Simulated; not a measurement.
Input:

Input:
```yaml
crystal:
  periodic: [false, false, false]
  atoms:
    - {symbol: Na, position_ang: [-0.63922233, -0.48601573, -0.51518672]}
    - {symbol: O, position_ang: [0.71161054, 0.53681843, 0.57326082]}
    - {symbol: H, position_ang: [1.33856133, 1.05162562, 1.08096734]}
basis:
  gaussian:
    orbitals: def2-TZVPD
hamiltonian:
  xc: {name: SVWN5}
total_charge: -1
magnetization: {spin_polarized: true, initial_magnetization: 1}
output: {forces: true}
```

Problem. Predict the final energy.

Solution. -236.79623 Eh (SVWN5/def2-TZVPD). The basis has 84 functions.
